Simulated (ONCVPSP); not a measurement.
**K: ONCV pseudisation with PBE, scalar-relativistic reference atom.**

Input for ONCVPSP 4.0.1:

```
# ATOM AND REFERENCE CONFIGURATION
# atsym  z   nc   nv     iexc    psfile
  K 19.00    3    3        4      upf
#
#   n    l    f
    1    0    2.00
    2    0    2.00
    2    1    6.00
    3    0    2.00
    3    1    6.00
    4    0    1.00
#
# PSEUDOPOTENTIAL AND OPTIMIZATION
# lmax
    2
#
#   l,   rc,      ep,       ncon, nbas, qcut
    0    2.45    0.00    3    7    6.10
    1    1.40    0.00    4    9    4.70
    2    2.25    0.44    4    8    4.90
#
# LOCAL POTENTIAL
# lloc, lpopt,  rc(5),   dvloc0
    4    5    1.20   -1.00
#
# VANDERBILT-KLEINMAN-BYLANDER PROJECTORs
# l, nproj, debl
    0    2    1.60
    1    2    2.60
    2    2    3.20
#
# MODEL CORE CHARGE
# icmod, fcfact, rcfact
    0    0.00    0.00
#
# LOG DERIVATIVE ANALYSIS
# epsh1, epsh2, depsh
   -3.00    5.00    0.02
#
# OUTPUT GRID
# rlmax, drl
    6.00    0.01
#
# TEST CONFIGURATIONS
# ncnf
    4
# nvcnf
#   n    l    f
    3
    3    0    2.00
    3    1    6.00
    4    0    0.00
#
    3
    3    0    2.00
    3    1    6.00
    4    0    0.50
#
    4
    3    0    2.00
    3    1    6.00
    4    0    0.00
    4    1    1.00
#
    3
    3    0    1.00
    3    1    6.00
    4    0    1.00
#
```

Command:

```bash
oncvpsp.x < K.dat > K.out
```

Resulting log (shortened: citation, most of the input echo, consistency checks and plot data are left out):

```
ONCVPSP  (Optimized Norm-Conservinng Vanderbilt PSeudopotential)
scalar-relativistic version 4.0.1

#   n    l    f        energy (Ha)
    1    0    2.00    -1.2944038E+02
    2    0    2.00    -1.2987412E+01
    2    1    6.00    -1.0294176E+01
    3    0    2.00    -1.2988362E+00
    3    1    6.00    -6.9138552E-01
    4    0    1.00    -8.5222953E-02

Reference configufation results
  iterations    25
  all-electron total energy (Ha)   -6.02086749D+02

Begin loop to  construct optimized pseudo wave functions
and semi-local pseudopoentials for all angular momenta

Calculating optimized projector #   1

 for l=   0

    Fraction of norm inside rc  0.977319
    Optimizing pswf for qcut=   6.11 a_B^-1,  ecut=  18.65 Ha
    Residual kinetic energy error=  8.24D-09 Ha

    Energy error per electron        Cutoff
         Ha          eV             Ha
         0.01000     0.27211        3.29
         0.00100     0.02721        6.31
         0.00010     0.00272       10.86
         0.00001     0.00027       13.34

Calculating optimized projector #   2

 for l=   0

    Fraction of norm inside rc  0.053928
    Optimizing pswf for qcut=   6.11 a_B^-1,  ecut=  18.65 Ha
    Residual kinetic energy error=  9.35D-10 Ha

    Energy error per electron        Cutoff
         Ha          eV             Ha
         0.01000     0.27211        2.11
         0.00100     0.02721        3.56
         0.00010     0.00272        9.31
         0.00001     0.00027       12.54

   Wellstate for l =  1  n =  5
     eigenvalue =   1.9086
     asymptotic potential =   2.4086
     half-point radius =  3.5644

Calculating optimized projector #   1

 for l=   1

    Fraction of norm inside rc  0.545426
    Optimizing pswf for qcut=   4.70 a_B^-1,  ecut=  11.05 Ha
    Residual kinetic energy error=  1.10D-03 Ha

    Energy error per electron        Cutoff
         Ha          eV             Ha
         0.01000     0.27211        8.40
         0.00100     0.02721       11.24
         0.00010     0.00272       21.20
         0.00001     0.00027       58.04

Calculating optimized projector #   2

 for l=   1

    Fraction of norm inside rc  0.075675
    Optimizing pswf for qcut=   4.70 a_B^-1,  ecut=  11.05 Ha
    Residual kinetic energy error=  1.84D-03 Ha

    Energy error per electron        Cutoff
         Ha          eV             Ha
         0.01000     0.27211        8.73
         0.00100     0.02721       11.83
         0.00010     0.00272       21.76
         0.00001     0.00027       45.84

   Wellstate for l =  2  n =  4
     eigenvalue =   0.4400
     asymptotic potential =   0.9400
     half-point radius =  5.8358

   Wellstate for l =  2  n =  6
     eigenvalue =   3.6400
     asymptotic potential =   4.1400
     half-point radius =  3.9008

Calculating optimized projector #   1

 for l=   2

    Fraction of norm inside rc  0.271460
    Optimizing pswf for qcut=   4.90 a_B^-1,  ecut=  11.99 Ha
    Residual kinetic energy error=  1.30D-03 Ha

    Energy error per electron        Cutoff
         Ha          eV             Ha
         0.01000     0.27211        9.50
         0.00100     0.02721       12.49
         0.00010     0.00272       42.71
         0.00001     0.00027       50.59

Calculating optimized projector #   2

 for l=   2

    Fraction of norm inside rc  0.197914
    Optimizing pswf for qcut=   4.90 a_B^-1,  ecut=  11.99 Ha
    Residual kinetic energy error=  9.46D-02 Ha

    Energy error per electron        Cutoff
         Ha          eV             Ha
         0.01000     0.27211       34.61
         0.00100     0.02721       59.33
         0.00010     0.00272       67.43
         0.00001     0.00027       94.91

Construct Vanderbilt / Kleinmman-Bylander projectors

B matrix Hermiticity error, ll=   0
   1   2    3.8578E-05

  Orthonormal projector coefficients  6.2743E+00  8.0575E-01

B matrix Hermiticity error, ll=   1
   1   2   -1.7764E-04

  Orthonormal projector coefficients  4.6592E+00  8.8352E-01

B matrix Hermiticity error, ll=   2
   1   2   -4.3760E-05

  Orthonormal projector coefficients -6.4098E+00 -2.3533E+00

Pseudoatom total energy  -28.462412

Diagnostic tests using Vanderbilt-Kleinman-Bylander pseudopotentials
  1 or more projectors used as specified by nproj input data

   l    rcore       rmatch      e in        delta e   norm test  slope test

   0   2.4555768   2.5301334  -1.2988362   0.0000002   1.0000718   1.0000627
   0   2.4555768   2.5301334  -0.0852230   0.0000004   1.0000108   1.0000056

   1   1.4078011   1.4505450  -0.6913855  -0.0000068   1.0000589   1.0000816
   1   1.4078011   1.4505450   1.9086145   0.0000062   1.0002481   1.0002481

   2   2.2583008   2.3268677   0.4400000   0.0000001   1.0000414   1.0000414
   2   2.2583008   2.3268677   3.6400000   0.0000031   1.0000939   1.0000939

 Testing for bound ghosts
   n   l    E NL Schr. Eq   E Basis Diag.   E Cutoff

   1   0       -1.298836       -1.298826     31.63
   2   0       -0.085223       -0.052238     31.63

   2   1       -0.691392       -0.687763    198.96

 Testing for highly-localized positive-energy ghosts
       l    <radius>/rc     E Basis Diag.   E Cutoff

Test configuration 0

   n   l     f        eae           eps        diff
   1   0  2.0000 -129.44038251
   2   0  2.0000  -12.98741239
   2   1  6.0000  -10.29417630
   3   0  2.0000   -1.29883616   -1.29883600    1.68D-07
   3   1  6.0000   -0.69138552   -0.69139229   -6.77D-06
   4   0  1.0000   -0.08522295   -0.08522254    4.15D-07

    Total energies and differences
      AE_ref= -6.02086749D+02  AE_tst= -6.02086749D+02  dif=  0.00D+00
      PS_ref= -2.84624115D+01  PS_tst= -2.84624115D+01  dif= -8.88D-14
      PSP excitation error=  8.88D-14

Test configuration 1

   n   l     f        eae           eps        diff
   1   0  2.0000 -129.66739374
   2   0  2.0000  -13.21395340
   2   1  6.0000  -10.52072654
   3   0  2.0000   -1.52334603   -1.52358216   -2.36D-04
   3   1  6.0000   -0.91447343   -0.91456338   -8.99D-05

    Total energies and differences
      AE_ref= -6.02086749D+02  AE_tst= -6.01928226D+02  dif=  1.59D-01
      PS_ref= -2.84624115D+01  PS_tst= -2.83038822D+01  dif=  1.59D-01
      PSP excitation error= -5.89D-06

Test configuration 2

   n   l     f        eae           eps        diff
   1   0  2.0000 -129.54504890
   2   0  2.0000  -13.09187533
   2   1  6.0000  -10.39864742
   3   0  2.0000   -1.40249466   -1.40258309   -8.84D-05
   3   1  6.0000   -0.79458991   -0.79462151   -3.16D-05
   4   0  0.5000   -0.15740455   -0.15740621   -1.65D-06

    Total energies and differences
      AE_ref= -6.02086749D+02  AE_tst= -6.02026429D+02  dif=  6.03D-02
      PS_ref= -2.84624115D+01  PS_tst= -2.84020894D+01  dif=  6.03D-02
      PSP excitation error= -1.64D-06

Test configuration 3

   n   l     f        eae           eps        diff
   1   0  2.0000 -129.49531323
   2   0  2.0000  -13.04238593
   2   1  6.0000  -10.34909875
   3   0  2.0000   -1.35323671   -1.35341071   -1.74D-04
   3   1  6.0000   -0.74498413   -0.74508335   -9.92D-05
   4   1  1.0000   -0.05098105   -0.05098198   -9.32D-07

    Total energies and differences
      AE_ref= -6.02086749D+02  AE_tst= -6.02029693D+02  dif=  5.71D-02
      PS_ref= -2.84624115D+01  PS_tst= -2.84053548D+01  dif=  5.71D-02
      PSP excitation error= -2.36D-07

Test configuration 4

   n   l     f        eae           eps        diff
   1   0  2.0000 -130.05802467
   2   0  2.0000  -13.58752142
   2   1  6.0000  -10.89554711
   3   0  1.0000   -1.80048558   -1.81324321   -1.28D-02
   3   1  6.0000   -1.17240805   -1.17685528   -4.45D-03
   4   0  1.0000   -0.31778079   -0.31827402   -4.93D-04

    Total energies and differences
      AE_ref= -6.02086749D+02  AE_tst= -6.00543493D+02  dif=  1.54D+00
      PS_ref= -2.84624115D+01  PS_tst= -2.69130464D+01  dif=  1.55D+00
      PSP excitation error= -6.11D-03
```

The run took about 3.8 s on one core of a shared server CPU.
